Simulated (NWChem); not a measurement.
System: GaH3O2F2; SMILES of its parts O.[F][Ga]([OH])[F]

The following NWChem deck was run.

```
start job
memory heap 200 mb stack 900 mb global 1100 mb
geometry units angstroms noautoz
  Ga     0.133243     0.191161     0.127518
  F      1.279622    -0.767234     1.086745
  F      0.705736     1.715069    -0.556029
  O     -1.638076    -0.094610     0.403291
  H     -2.162221     0.723824     0.336849
  O      0.040990    -1.289409    -1.354514
  H     -0.911525    -1.483786    -1.182482
  H      0.538915    -2.035463    -0.956755
end
basis spherical
  * library def2-svp
end
dft
  xc kt2
  iterations 150
  mulliken
end
task dft energy
```

Excerpt of the output:

```
             Northwest Computational Chemistry Package (NWChem) 7.3.0
             --------------------------------------------------------

 C1  symmetry detected

                             Geometry "geometry" -> ""
                             -------------------------

 Output coordinates in angstroms (scale by  1.889725989 to convert to a.u.)

  No.       Tag          Charge          X              Y              Z
 ---- ---------------- ---------- -------------- -------------- --------------
    1 Ga                  31.0000     0.01318721     0.18941125     0.13189363
    2 F                    9.0000     1.64821742    -0.28875364     0.63274968
    3 F                    9.0000    -0.19050745     1.78612889    -0.59355905
    4 O                    8.0000    -1.38749701    -0.65955184     0.91460189
    5 H                    1.0000    -2.14609956    -0.06690299     1.06382066
    6 O                    8.0000    -0.03630507    -1.29919685    -1.34411905
    7 H                    1.0000    -0.76874324    -1.79302722    -0.90329240
    8 H                    1.0000     0.77706634    -1.81820620    -1.16580934

 Effective nuclear repulsion energy (a.u.)     425.7195882292

                                 NWChem DFT Module
                                 -----------------

 Summary of "ao basis" -> "ao basis" (spherical)
 ------------------------------------------------------------------------------
       Tag                 Description            Shells   Functions and Types
 ---------------- ------------------------------  ------  ---------------------
 Ga                         def2-svp                12       32   5s4p3d
 F                          def2-svp                 6       14   3s2p1d
 O                          def2-svp                 6       14   3s2p1d
 H                          def2-svp                 3        5   2s1p

            General Information
            -------------------
          SCF calculation type: DFT
          Wavefunction type:  closed shell.
          No. of atoms     :     8
          No. of electrons :    68
           Alpha electrons :    34
            Beta electrons :    34
          Charge           :     0
          Spin multiplicity:     1
          Use of symmetry is: off; symmetry adaption is: off
          Maximum number of iterations: 150
          AO basis - number of functions:   103
                     number of shells:    45
          Convergence on energy requested:  1.00D-06
          Convergence on density requested:  1.00D-05
          Convergence on gradient requested:  5.00D-04

              XC Information
              --------------
                          KT2 Method XC Functional
                        Slater Exchange Functional  1.072 local
                           KT1 gradient correction  1.000 non-local
            Perdew 1991 LDA Correlation Functional  0.577 local

             Grid Information
             ----------------
          Grid used for XC integration:  medium
          Radial quadrature: Mura-Knowles
          Angular quadrature: Lebedev.
          Tag              B.-S. Rad. Rad. Pts. Rad. Cut. Ang. Pts.
          ---              ---------- --------- --------- ---------
          Ga                  1.30      112           8.0       590
          F                   0.50       49          10.0       434
          O                   0.60       49          10.0       434
          H                   0.35       45          11.0       434
          Grid pruning is: on
          Number of quadrature shells:   443
          Spatial weights used:  Erf1

      Superposition of Atomic Density Guess
      -------------------------------------

 Sum of atomic energies:       -2272.44102855

      Non-variational initial energy
      ------------------------------

 Total energy =   -2272.970034
 1-e energy   =   -4019.379759
 2-e energy   =    1320.690136
 HOMO         =      -0.472063
 LUMO         =      -0.061264

     ---------------------------------------------
      Total Density - Mulliken Population Analysis
     ---------------------------------------------

    Atom       Charge   Shell Charges
 -----------   ------   -------------------------------------------------------
    1 Ga  31    29.28   2.00  2.00  2.00  0.54  0.04  6.00  5.98  0.41  0.16  8.13  1.82  0.20
    2 F    9     9.71   1.99  1.15  0.81  3.55  2.21  0.00
    3 F    9     9.70   1.99  1.15  0.81  3.54  2.21  0.00
    4 O    8     8.89   1.99  1.11  0.67  3.07  2.04  0.00
    5 H    1     0.65   0.52  0.07  0.06
    6 O    8     8.48   1.99  1.08  0.60  2.95  1.85  0.00
    7 H    1     0.65   0.51  0.08  0.06
    8 H    1     0.65   0.51  0.08  0.06

   convergence    iter        energy       DeltaE   RMS-Dens  Diis-err
 ---------------- ----- ----------------- --------- --------- ---------
 d= 0,ls=0.0,diis     1  -2289.0091701691 -2.71D+03  2.42D-02  1.15D+00
 d= 0,ls=0.0,diis     2  -2288.6469694117  3.62D-01  1.40D-02  5.72D+00
 d= 0,ls=0.0,diis     3  -2289.1734031964 -5.26D-01  1.58D-03  3.47D-02
 d= 0,ls=0.0,diis     4  -2289.1735673876 -1.64D-04  9.86D-04  3.24D-02
 d= 0,ls=0.0,diis     5  -2289.1764699854 -2.90D-03  2.58D-04  1.67D-03
  Resetting Diis
 d= 0,ls=0.0,diis     6  -2289.1765943855 -1.24D-04  9.62D-05  3.48D-04
 d= 0,ls=0.0,diis     7  -2289.1766263600 -3.20D-05  2.91D-05  4.84D-06
 d= 0,ls=0.0,diis     8  -2289.1766250603  1.30D-06  2.27D-05  1.83D-05
 d= 0,ls=0.0,diis     9  -2289.1766267031 -1.64D-06  3.75D-06  6.11D-07
 d= 0,ls=0.0,diis    10  -2289.1766267511 -4.80D-08  6.49D-07  6.68D-09

         Total DFT energy =    -2289.176626751117
      One electron energy =    -4024.812180151465
           Coulomb energy =     1437.362722336530
    Exchange-Corr. energy =     -127.446757165362
 Nuclear repulsion energy =      425.719588229180

 Numeric. integr. density =       67.999995500137

                       DFT Final Molecular Orbital Analysis
                       ------------------------------------

 Vector   32  Occ=2.000000D+00  E=-3.053023D-01
              MO Center=  9.0D-01,  4.6D-01,  1.8D-01, r^2= 2.7D+00
   Bfn.  Coefficient  Atom+Function         Bfn.  Coefficient  Atom+Function
  ----- ------------  ---------------      ----- ------------  ---------------
    37      0.450084  2 F  py                50     -0.392321  3 F  px
    40     -0.307488  2 F  py                53      0.271517  3 F  px
    38     -0.246241  2 F  pz                41      0.165735  2 F  pz
    36      0.103917  2 F  px                22      0.085530  1 Ga d  2
    39     -0.081269  2 F  px                52     -0.080021  3 F  pz

 Vector   33  Occ=2.000000D+00  E=-2.904523D-01
              MO Center= -7.9D-01,  2.3D-02,  4.4D-01, r^2= 3.1D+00
   Bfn.  Coefficient  Atom+Function         Bfn.  Coefficient  Atom+Function
  ----- ------------  ---------------      ----- ------------  ---------------
    65      0.428785  4 O  py                68      0.301109  4 O  py
    50     -0.274124  3 F  px                53      0.190679  3 F  px
    52      0.186801  3 F  pz                64      0.186951  4 O  px
    36     -0.143110  2 F  px                51     -0.137879  3 F  py
    67      0.133947  4 O  px                55     -0.126152  3 F  pz

 Vector   34  Occ=2.000000D+00  E=-2.657609D-01
              MO Center= -1.2D+00, -6.0D-01,  8.1D-01, r^2= 1.2D+00
   Bfn.  Coefficient  Atom+Function         Bfn.  Coefficient  Atom+Function
  ----- ------------  ---------------      ----- ------------  ---------------
    66      0.565878  4 O  pz                69      0.422208  4 O  pz
    64      0.194498  4 O  px                67      0.140156  4 O  px
    85      0.105344  6 O  pz                36     -0.084713  2 F  px
    88      0.077552  6 O  pz                95     -0.077165  7 H  s
    65      0.072026  4 O  py                82      0.071629  6 O  s

 Vector   35  Occ=0.000000D+00  E=-6.683572D-02
              MO Center= -1.4D-01, -1.3D-01,  6.4D-02, r^2= 4.6D+00
   Bfn.  Coefficient  Atom+Function         Bfn.  Coefficient  Atom+Function
  ----- ------------  ---------------      ----- ------------  ---------------
     5      0.634225  1 Ga s                  4      0.429914  1 Ga s
    82     -0.420265  6 O  s                 63     -0.343359  4 O  s
     3     -0.287044  1 Ga s                100      0.277902  8 H  s
    95      0.256020  7 H  s                 49     -0.196219  3 F  s
    76      0.195119  5 H  s                 35     -0.181370  2 F  s

 Vector   36  Occ=0.000000D+00  E=-9.977580D-03
              MO Center=  1.2D-01, -9.1D-01, -3.2D-01, r^2= 5.2D+00
   Bfn.  Coefficient  Atom+Function         Bfn.  Coefficient  Atom+Function
  ----- ------------  ---------------      ----- ------------  ---------------
    82      0.653366  6 O  s                100     -0.634789  8 H  s
    95     -0.451620  7 H  s                  4      0.323323  1 Ga s
    17      0.276845  1 Ga pz                 5      0.222590  1 Ga s
    16      0.222772  1 Ga py                81      0.211569  6 O  s
    87     -0.202922  6 O  py                84     -0.183093  6 O  py

 Vector   37  Occ=0.000000D+00  E= 3.626171D-02
              MO Center= -8.2D-01, -1.9D-01,  1.5D-01, r^2= 5.7D+00
   Bfn.  Coefficient  Atom+Function         Bfn.  Coefficient  Atom+Function
  ----- ------------  ---------------      ----- ------------  ---------------
    76      0.656092  5 H  s                 63     -0.557323  4 O  s
    95      0.515505  7 H  s                  4     -0.432445  1 Ga s
    15     -0.419307  1 Ga px                17      0.299110  1 Ga pz
   100     -0.242031  8 H  s                 86      0.222036  6 O  px
    83      0.190341  6 O  px                67      0.182786  4 O  px

     ---------------------------------------------
      Total Density - Mulliken Population Analysis
     ---------------------------------------------

    Atom       Charge   Shell Charges
 -----------   ------   -------------------------------------------------------
    1 Ga  31    30.30   2.00  2.00  2.00  0.82 -0.03  6.00  5.99  0.80  0.37  8.15  1.76  0.46
    2 F    9     9.37   1.99  1.18  0.76  3.34  2.10  0.00
    3 F    9     9.35   1.99  1.18  0.76  3.33  2.08  0.00
    4 O    8     8.42   1.99  1.13  0.63  2.83  1.83  0.01
    5 H    1     0.81   0.68  0.06  0.07
    6 O    8     8.17   1.99  1.14  0.54  2.87  1.62  0.01
    7 H    1     0.79   0.65  0.08  0.07
    8 H    1     0.79   0.66  0.06  0.07

     -------------------------------------------
      Total Density - Lowdin Population Analysis
     -------------------------------------------

    Atom       Charge   Shell Charges
 -----------   ------   -------------------------------------------------------
    1 Ga  31    30.83   2.00  2.00  1.92  0.59  0.18  5.99  5.84  0.97  0.53  7.88  1.98  0.94
    2 F    9     9.20   1.98  1.05  0.75  3.21  2.22  0.00
    3 F    9     9.18   1.98  1.05  0.75  3.20  2.20  0.00
    4 O    8     8.20   1.98  0.92  0.59  2.66  2.04  0.01
    5 H    1     0.90   0.55  0.17  0.18
    6 O    8     7.93   1.98  0.89  0.54  2.67  1.85  0.02
    7 H    1     0.87   0.53  0.17  0.17
    8 H    1     0.87   0.54  0.16  0.17

     Multipole analysis of the density
     ---------------------------------

     L   x y z        total         alpha         beta         nuclear
     -   - - -        -----         -----         ----         -------
     0   0 0 0     -0.000000    -34.000000    -34.000000     68.000000

     1   1 0 0     -0.663337     -0.331669     -0.331669     -0.000000
     1   0 1 0     -1.181138     -0.590569     -0.590569     -0.000000
     1   0 0 1     -0.378921     -0.189460     -0.189460      0.000000

     2   2 0 0    -26.646370    -95.446745    -95.446745    164.247119
     2   1 1 0     -1.139937     -1.532505     -1.532505      1.925073
     2   1 0 1     -2.117352      2.152518      2.152518     -6.422388
     2   0 2 0    -25.814670   -109.475263   -109.475263    193.135856
     2   0 1 1      4.933211     -1.820512     -1.820512      8.574234
     2   0 0 2    -28.171230    -70.803791    -70.803791    113.436352
```

Level: KT2/def2-SVP. Geometry: optimised at PBE-D3(BJ)/def2-SVP.
